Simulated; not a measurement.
Born–Oppenheimer molecular dynamics of C2H8N2Si (13 atoms, charge 0, multiplicity 1). It starts at the highest image of a converged band. Of that band: Neighbouring images differ by up to 1.4 eV, so the band resolves the path poorly. A vibrational analysis at the climbing image gives one clearly imaginary mode, 1493i cm⁻¹: a first-order saddle point.

These are results of an electronic-structure code, RKS PBE/def2-mTZVP, not measurements.

```yaml
ensemble: NVE (velocity Verlet)
time_step: 0.5 fs
steps_asked: 200
starting_velocities_drawn_for: 100 K
seed: 10800
```

First frame:

```xyz
13
Properties=species:S:1:pos:R:3
N -1.972 -0.033 0.248
C -0.582 -0.375 -0.235
N 0.108 0.672 -1.046
C 1.528 0.207 -0.784
Si 0.922 -0.654 0.823
H -2.125 0.554 1.111
H -2.553 0.324 -0.516
H -1.833 -1.144 -0.017
H 0.005 1.585 -0.554
H 2.237 1.041 -0.719
H 1.851 -0.476 -1.581
H 1.356 -2.026 1.273
H 1.078 0.287 2.012
```

**Question.** What does the run give?

**Answer.** All steps were run.

| Item | Value |
| --- | --- |
| steps done | 200 |
| time covered | 100 fs |
| mean temperature over the second half | 1163 K |
| spread of the potential energy over the second half | 31.6 meV per atom |
| mean potential energy of the second half above the start | -116.5 meV per atom |

The conserved energy stayed within 2 meV per atom of its start (net change -1.1 meV per atom), so there is no drift, though single steps change it by up to 31 meV in the whole system, a sign of fast motions only just resolved. The system heated up, since it started high on the potential surface and ran downhill. A run of 0.1 ps of so small a system gives no equilibrium averages. The orbitals stay closed-shell, which can raise the energy where a bond breaks towards radicals; this wasn't checked here.

**Question.** What happens to the structure?

**Answer.** The step under study would form N1–H8 and break C2–H8. These pairs go: N1–H8 1.15 → 2.02 Å, C2–H8 1.48 → 0.96 Å. In the last frame they stand as before the step (other bonds may differ from the relaxed reactants and products). These pairs come and go: their bonding changes 14 times, last at 98 of 100 fs, so the outcome isn't settled. It ends as one piece, C2H8N2Si. Pairs count as bonded within 1.25 times the sum of covalent radii (0.12 Å more for H–H). The details hang on the random start.

**Question.** How do temperature and energy run in time?

**Answer.** 
| time (fs) | T (K) | potential energy less start (eV) | conserved less start (meV/atom) |
| --- | --- | --- | --- |
| 0.0 | 100 | 0.000 | 0.00 |
| 8.0 | 318 | -0.307 | 0.22 |
| 16.0 | 1801 | -2.422 | -0.24 |
| 24.0 | 777 | -0.960 | 0.16 |
| 32.0 | 1036 | -1.328 | 0.19 |
| 40.0 | 1088 | -1.403 | 0.09 |
| 48.0 | 1228 | -1.602 | 0.12 |
| 56.0 | 1199 | -1.564 | -0.06 |
| 64.0 | 1167 | -1.517 | 0.05 |
| 72.0 | 1421 | -1.899 | -1.58 |
| 80.0 | 1109 | -1.435 | -0.04 |
| 88.0 | 907 | -1.155 | -0.52 |
| 96.0 | 1219 | -1.592 | 0.01 |

Time of the run: 7.9 min on 2 threads of Arm Neoverse V2 (shared host), peak memory 0.17 GiB.
